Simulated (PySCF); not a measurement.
Isomers of CH6Si3. Gas-phase values, no solvent. One relaxed conformer stands for each flexible species; it need not be the lowest. Strings in code marks are SMILES.

These are PBE-D3(BJ)/def2-TZVP // PBE0-D3(BJ)/def2-TZVP run with PySCF values and carry that method's errors. Delta-SCF ions had no search for a lower state. Excitations are Tamm–Dancoff values on a coarser integration grid. The basis has no diffuse functions, so Rydberg states are missing or too high.

| species | vertical ionisation energy (Delta-SCF) (eV) | LUMO (eV) | dipole moment (D) | S1–T1 gap (TDA) (eV) | S1 oscillator strength |
|---|---|---|---|---|---|
| `C1[SiH]=[SiH][SiH2]1` | 7.61 | -2.27 | 0.69 | 1.98 | 0.161 |
| `[SiH]1[SiH2][SiH2]C=1` | 8.64 | -2.55 | 0.97 | 1.39 | 0.001 |
| `C(=[SiH][SiH3])=[SiH2]` | 8.19 | -2.60 | 0.34 | 0.71 | 0.000 |
| `C=[Si]1[SiH2][SiH2]1` | 8.45 | -3.14 | 0.38 | 1.17 | 0.000 |
| `C[SiH]1[SiH]=[SiH]1` | 7.77 | -2.40 | 0.72 | 1.59 | 0.044 |
| `C[Si]1=[SiH][SiH2]1` | 7.60 | -2.08 | 1.93 | 1.58 | 0.051 |
| `C1([SiH2][SiH2]1)=[SiH2]` | 8.38 | -2.88 | 1.61 | 0.42 | 0.002 |
| `[SiH2]=C[SiH]=[SiH2]` (Si–C–Si–Si torsion 48°) | 7.18 | -3.02 | – | 1.13 | 0.114 |
